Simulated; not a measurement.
`O=C1O[SiH]1F` + `F[BH][AlH2]` → `O=C1O[Si]1(F)F` + `[BH2][AlH2]`  (redistribution)

Gas-phase electronic energies from the program, PBE0-D4/def2-TZVP geometries. CBS: MP2 limit from def2 TZ/QZ plus the TZ coupled-cluster correction, frozen cores. This one scheme is used for every species. DFT in def2-TZVPP.

CCSD(T)/CBS gives -11.2 kJ/mol.

(1) Another level gave -5.3 kJ/mol. Which?
A. revPBE-D4/def2-TZVPP
B. B97M-V/def2-TZVPP
C. ωB97X-V/def2-TZVPP
D. r2SCAN-D4/def2-TZVPP

Largest T1 diagnostic among the species: 0.017.

Results:

(1) C. ωB97X-V -5.3, revPBE-D4 -0.4, r2SCAN-D4 -10.5, B97M-V -17.5 kJ/mol.

Leaving LDA and LC-ωPBE aside and taking each functional with its dispersion term where it has one, the values, not all of them listed here, spread over 19.9 kJ/mol, from B97M-V to PBE-D4. From BLYP to BHLYP (50 % exact exchange), in def2-TZVPP and without D4, ΔE moves by −9.2 kJ/mol.

CCSD(T)/CBS has its own doubt, a few kJ/mol and more with outer-core shells, so smaller differences from it don't rank the levels.

Wall-clock times of runs on species here (6 atoms): revPBE-D4/def2-TZVPP single point (4 runs), 0.6 to 2 s each; PBE0-D4/def2-TZVP vibrational analysis (4 runs), 16 s to 2 min each. They ran on 2 threads of Arm Neoverse V1 or Intel Xeon Platinum 8488C. The hosts were shared, so the times are rough. The program was a development build.
